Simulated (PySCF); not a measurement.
`N#CCC1=C[C@H](Cl)C=CO1`, C$_{7}$H$_{6}$ClNO

Geometry:
| atom | x (Å) | y (Å) | z (Å) |
| --- | --- | --- | --- |
| N1 | 3.222 | 1.251 | 1.427 |
| C2 | 2.725 | 0.729 | 0.541 |
| C3 | 2.073 | 0.067 | -0.566 |
| C4 | 0.587 | 0.019 | -0.315 |
| C5 | -0.026 | -0.939 | 0.383 |
| C6 | -1.496 | -0.948 | 0.558 |
| Cl7 | -2.202 | -2.259 | -0.565 |
| C8 | -2.080 | 0.355 | 0.162 |
| C9 | -1.364 | 1.248 | -0.515 |
| O10 | -0.051 | 1.110 | -0.821 |
| H11 | 2.481 | -0.941 | -0.666 |
| H12 | 2.269 | 0.636 | -1.478 |
| H13 | 0.537 | -1.766 | 0.781 |
| H14 | -1.813 | -1.287 | 1.545 |
| H15 | -3.117 | 0.540 | 0.380 |
| H16 | -1.751 | 2.193 | -0.863 |

Computed with PySCF 2.14.0, GIAO B3LYP/pcSseg-1 magnetisability, rotational g tensor and spin-rotation constants, non-relativistic, gas phase. Geometry: GFN2-xTB.

(1) What are the magnetisability and the molar susceptibility?

(2) Split it along the inertial axes a, b, c into diamagnetic and paramagnetic parts about the centre of mass, with the quadrupole moment.

(3) And the rotational g tensor?

## Answers

(1) Isotropic -1401 × 10⁻³⁰ J/T², or -84.4 × 10⁻⁶ cm³/mol; principal values -1704, -1288, -1213 × 10⁻³⁰ J/T², anisotropy 458 × 10⁻³⁰ J/T² (root of half the summed squared differences of the principal values). The susceptibility is in cgs units.

(2) 
```tsv
axis	χ (10⁻⁶ cm³/mol)	diamagnetic (10⁻⁶ cm³/mol)	paramagnetic (10⁻⁶ cm³/mol)	summed x² of all electrons (Å²)	quadrupole Θ (D Å)
a	-91.2	-604.5	513.3	383.0	-24.52
b	-74.9	-1820.9	1746.0	96.2	+16.17
c	-87.1	-2033.0	1945.9	46.2	+8.35
```
Anisotropies 2χaa − χbb − χcc = -20.3 and 2χbb − χaa − χcc = +28.5 × 10⁻⁶ cm³/mol. Θ is traceless in Buckingham's convention.

(3) 
```
axis  rotational constant (GHz)        g  nuclear part  electronic part
   a                     2.4525  -0.0205        0.5709          -0.5914
   b                     0.6503  -0.0177        0.5157          -0.5334
   c                     0.5803  -0.0112        0.5192          -0.5305
```
Asymmetric top; isotopes 12C, 35Cl, 1H, 14N, 16O; no vibrational averaging.

Run time: the PySCF run behind this (16 atoms in its input) needed 90 s of wall time on one thread of Arm Neoverse N1, with a peak memory of 0.95 GiB. The host was shared with other jobs, which can slow a run.
